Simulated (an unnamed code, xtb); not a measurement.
One start relaxed at several levels (xtb for GFN2-xTB, else the unnamed code in def2-TZVP; the unnamed code runs restricted): TiF2Cl2, start shape: square planar, trans Cl/F, Cl/F.

```xyz
5

Ti    -0.0923     0.0836    -0.0381
F     -0.2096     1.7179    -1.5381
F     -2.2017     0.4663     0.5437
Cl     0.0492    -1.8895     1.7730
Cl     2.4545    -0.3784    -0.7405
```
Charge 0, spin multiplicity 1.

The start has about C2v symmetry, which a relaxation tends to keep; saddle points are then followed down their imaginary modes, and whether a run stops on one can hang on numerical noise. Bonds are judged by distance (1.2 times the sum of covalent radii, 1.32 for bridging hydrogen, 1.5 where pieces are held stiffly; atoms across a flat four-ring of two O, N, S or halogen bridges, and doubly bridged s-block atoms, are not joined).

```tsv
level	first stationary point	lowering from it (kcal/mol)	final structure	point group	Cl–Ti bonds (Å)	F–Ti bonds (Å)	lowest mode (cm⁻¹)	rough cost (core-s, shared machine)
GFN2-xTB	saddle of order 2, 150i, 82i cm⁻¹	47.7	same bonds, tetrahedral	C2v	2.112	1.692	138	-
PBE	first-order saddle, 163i cm⁻¹	53.4	same bonds, tetrahedral	C2v	2.188	1.755	120	300
B3LYP (VWN5)	first-order saddle, 168i cm⁻¹	55.9	same bonds, tetrahedral	C2v	2.186	1.747	125	500
```
